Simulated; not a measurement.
The gradient vanishes at this geometry of [SnF3]+.

```xyz
4

Sn    -0.0008     0.0000    -0.0002
F     -1.5430    -0.9960     0.0736
F     -0.0347     1.7012    -0.6935
F      1.5784    -0.7052     0.6201
```
Charge +1, spin multiplicity 1.

Task: Is this stationary point a minimum or a saddle point for PBE0/def2-TZVP with def2 ECPs, restricted? Give the evidence from the Hessian.

Result: Minimum. Vibrational wavenumbers (cm⁻¹): 138, 138, 153, 694, 758, 758.
